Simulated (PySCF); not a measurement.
Isomers of C6H11ClOSi2.

All values: PBE0/pcSseg-1 (PySCF) at GFN2-xTB geometries, gas phase, one conformer each.

Question: Rank by the lowest Hirshfeld charge on any atom, lowest value first.
A. `[CH3:1][C:2]#[C:3][SiH2:4]/[CH:5]=[CH:6]/[Si@@H:7]([Cl:8])[O:9][CH3:10]` with C3–Si4–C5–C6 -108°, C5–C6–Si7–Cl8 78°, C6–Si7–O9–C10 -170°
B. `[CH3:1][C:2]#[C:3][SiH2:4]/[CH:5]=[CH:6]\[Si@@H:7]([Cl:8])[O:9][CH3:10]` with C3–Si4–C5–C6 -50°, C5–C6–Si7–Cl8 -145°, C6–Si7–O9–C10 178°
C. `[CH:1]#[C:2][C@@H:3]1[CH2:4][CH2:5][Si@:6]([Cl:7])([O:8][SiH3:9])[CH2:10]1` with C5–Si6–O8–Si9 -141°, C2–C3–C4–C5 -68°, C3–C4–C5–Si6 -38°, C4–C5–Si6–Cl7 -105°, C5–Si6–C10–C3 13°
D. `[CH3:1][SiH2:2][C:3]#[C:4][Si@@H:5]1[O:6][CH2:7][CH2:8][C@@H:9]1[Cl:10]` with C4–Si5–O6–C7 -109°, Si5–O6–C7–C8 -27°, O6–C7–C8–C9 40°, C7–C8–C9–Cl10 83°
E. `[CH3:1][Si@H:2]([SiH2:3][CH2:4][Cl:5])[c:6]1[cH:7][cH:8][cH:9][o:10]1` with C1–Si2–Si3–C4 167°, Si2–Si3–C4–Cl5 57°, C1–Si2–C6–C7 -111°

Answer: C (-0.303 e), D (-0.235 e), A (-0.224 e), E (-0.214 e), B (-0.198 e).

Question: Rank by the lowest IAO charge on any atom, highest value first.
A. `[CH3:1][SiH2:2][C:3]#[C:4][Si@@H:5]1[O:6][CH2:7][CH2:8][C@H:9]1[Cl:10]` with C4–Si5–O6–C7 -117°, Si5–O6–C7–C8 26°, O6–C7–C8–C9 -40°, C7–C8–C9–Cl10 -81°
B. `[CH:1]#[C:2][Si@@:3]1([Cl:4])[CH2:5][CH2:6][CH2:7][Si@@H:8]([OH:9])[CH2:10]1` with C7–Si8–O9–H -59°, C2–Si3–C5–C6 176°, Si3–C5–C6–C7 -67°, C5–C6–C7–Si8 67°, C6–C7–Si8–O9 -169°
C. `[CH3:1][C:2]#[C:3][SiH2:4]/[CH:5]=[CH:6]\[Si@@H:7]([Cl:8])[O:9][CH3:10]` with C3–Si4–C5–C6 -50°, C5–C6–Si7–Cl8 -145°, C6–Si7–O9–C10 178°
D. `[CH:1]#[C:2][C@@H:3]1[CH2:4][CH2:5][Si@@:6]([Cl:7])([O:8][SiH3:9])[CH2:10]1` with C5–Si6–O8–Si9 -83°, C2–C3–C4–C5 -69°, C3–C4–C5–Si6 -37°, C4–C5–Si6–Cl7 133°, C5–Si6–C10–C3 15°

Answer: C (-0.627 e), A (-0.714 e), B (-0.856 e), D (-0.874 e).

Question: Rank by the highest IAO charge on any atom, lowest value first.
A. `[CH:1]#[C:2][C@@H:3]1[CH2:4][CH2:5][Si@@:6]([Cl:7])([O:8][SiH3:9])[CH2:10]1` with C5–Si6–O8–Si9 -83°, C2–C3–C4–C5 -69°, C3–C4–C5–Si6 -37°, C4–C5–Si6–Cl7 133°, C5–Si6–C10–C3 15°
B. `[CH3:1][C:2]#[C:3][SiH2:4]/[CH:5]=[CH:6]\[Si@@H:7]([Cl:8])[O:9][CH3:10]` with C3–Si4–C5–C6 -50°, C5–C6–Si7–Cl8 -145°, C6–Si7–O9–C10 178°
C. `[CH3:1][C:2]#[C:3]/[C:4](=[CH:5]\[SiH2:6][O:7][CH3:8])[SiH2:9][Cl:10]` with C4–C5–Si6–O7 73°, C5–Si6–O7–C8 -176°, C3–C4–Si9–Cl10 175°
D. `[CH3:1][Si@H:2]([SiH2:3][CH2:4][Cl:5])[c:6]1[cH:7][cH:8][cH:9][o:10]1` with C1–Si2–Si3–C4 167°, Si2–Si3–C4–Cl5 57°, C1–Si2–C6–C7 -111°

Answer: D (+0.631 e), C (+1.008 e), B (+1.135 e), A (+1.247 e).

All values together:

```tsv
SMILES	μ (D)	HOMO (eV)	LUMO (eV)	lowest IAO charge (e)	highest IAO charge (e)	lowest Hirshfeld charge (e)	highest Hirshfeld charge (e)
C#C[Si@@]1(Cl)CCC[Si@H](O)C1	3.29	-7.85	-0.37	-0.855 (C)	+1.149 (Si)	-0.309 (O)	+0.415 (Si)
CC#C/C(=C\[SiH2]OC)[SiH2]Cl	3.29	-7.03	-1.49	-0.637 (O)	+1.008 (Si)	-0.228 (O)	+0.386 (Si)
C#C[C@@H]1CC[Si@](Cl)(O[SiH3])C1	1.38	-7.73	0.25	-0.873 (O)	+1.250 (Si)	-0.303 (O)	+0.440 (Si)
C#C[Si@@]1(Cl)CCC[Si@@H](O)C1	2.47	-7.83	-0.10	-0.856 (C)	+1.146 (Si)	-0.310 (O)	+0.413 (Si)
CC#C[SiH2]/C=C\[Si@@H](Cl)OC	2.29	-7.58	-1.10	-0.627 (O)	+1.135 (Si)	-0.198 (O)	+0.401 (Si)
C[Si@H]([SiH2]CCl)c1ccco1	1.26	-6.51	-0.47	-0.706 (C)	+0.631 (Si)	-0.214 (C)	+0.275 (Si)
C#C[SiH2]O[Si]1(Cl)CCCC1	2.22	-7.76	-0.58	-0.869 (O)	+1.246 (Si)	-0.302 (O)	+0.441 (Si)
CC#C[SiH2]/C=C/[Si@@H](Cl)OC	2.40	-7.59	-1.05	-0.634 (O)	+1.143 (Si)	-0.224 (O)	+0.410 (Si)
C[SiH2]C#C[Si@@H]1OCC[C@H]1Cl	2.45	-7.79	-0.88	-0.714 (C)	+1.143 (Si)	-0.236 (O)	+0.427 (Si)
C#C[C@@H]1CC[Si@@](Cl)(O[SiH3])C1	1.80	-7.66	0.18	-0.874 (O)	+1.247 (Si)	-0.304 (O)	+0.439 (Si)
C[SiH2]C#C[Si@@H]1OCC[C@@H]1Cl	0.87	-7.76	-0.77	-0.714 (C)	+1.136 (Si)	-0.235 (O)	+0.428 (Si)
```

Conformers: `[CH:1]#[C:2][Si@@:3]1([Cl:4])[CH2:5][CH2:6][CH2:7][Si@H:8]([OH:9])[CH2:10]1` with C7–Si8–O9–H 60°, C2–Si3–C5–C6 65°, Si3–C5–C6–C7 67°, C5–C6–C7–Si8 -67°, C6–C7–Si8–O9 170°; `[CH3:1][C:2]#[C:3]/[C:4](=[CH:5]\[SiH2:6][O:7][CH3:8])[SiH2:9][Cl:10]` with C4–C5–Si6–O7 73°, C5–Si6–O7–C8 -176°, C3–C4–Si9–Cl10 175°; `[CH:1]#[C:2][C@@H:3]1[CH2:4][CH2:5][Si@:6]([Cl:7])([O:8][SiH3:9])[CH2:10]1` with C5–Si6–O8–Si9 -141°, C2–C3–C4–C5 -68°, C3–C4–C5–Si6 -38°, C4–C5–Si6–Cl7 -105°, C5–Si6–C10–C3 13°; `[CH:1]#[C:2][Si@@:3]1([Cl:4])[CH2:5][CH2:6][CH2:7][Si@@H:8]([OH:9])[CH2:10]1` with C7–Si8–O9–H -59°, C2–Si3–C5–C6 176°, Si3–C5–C6–C7 -67°, C5–C6–C7–Si8 67°, C6–C7–Si8–O9 -169°; `[CH3:1][C:2]#[C:3][SiH2:4]/[CH:5]=[CH:6]\[Si@@H:7]([Cl:8])[O:9][CH3:10]` with C3–Si4–C5–C6 -50°, C5–C6–Si7–Cl8 -145°, C6–Si7–O9–C10 178°; `[CH3:1][Si@H:2]([SiH2:3][CH2:4][Cl:5])[c:6]1[cH:7][cH:8][cH:9][o:10]1` with C1–Si2–Si3–C4 167°, Si2–Si3–C4–Cl5 57°, C1–Si2–C6–C7 -111°; `[CH:1]#[C:2][SiH2:3][O:4][Si:5]1([Cl:6])[CH2:7][CH2:8][CH2:9][CH2:10]1` with C2–Si3–O4–Si5 -41°, Si3–O4–Si5–Cl6 -92°, O4–Si5–C7–C8 -132°, Si5–C7–C8–C9 37°, C7–C8–C9–C10 -52°, C8–C9–C10–Si5 38°; `[CH3:1][C:2]#[C:3][SiH2:4]/[CH:5]=[CH:6]/[Si@@H:7]([Cl:8])[O:9][CH3:10]` with C3–Si4–C5–C6 -108°, C5–C6–Si7–Cl8 78°, C6–Si7–O9–C10 -170°; `[CH3:1][SiH2:2][C:3]#[C:4][Si@@H:5]1[O:6][CH2:7][CH2:8][C@H:9]1[Cl:10]` with C4–Si5–O6–C7 -117°, Si5–O6–C7–C8 26°, O6–C7–C8–C9 -40°, C7–C8–C9–Cl10 -81°; `[CH:1]#[C:2][C@@H:3]1[CH2:4][CH2:5][Si@@:6]([Cl:7])([O:8][SiH3:9])[CH2:10]1` with C5–Si6–O8–Si9 -83°, C2–C3–C4–C5 -69°, C3–C4–C5–Si6 -37°, C4–C5–Si6–Cl7 133°, C5–Si6–C10–C3 15°; `[CH3:1][SiH2:2][C:3]#[C:4][Si@@H:5]1[O:6][CH2:7][CH2:8][C@@H:9]1[Cl:10]` with C4–Si5–O6–C7 -109°, Si5–O6–C7–C8 -27°, O6–C7–C8–C9 40°, C7–C8–C9–Cl10 83°.

Run times: 11 timed runs behind this (PBE0/pcSseg-1 NMR shielding; inputs of 21 atoms) took 61 s to 2 min of wall time each (median 79 s), on one thread of various Arm Neoverse and Intel Xeon processors. The hosts were shared with other jobs.
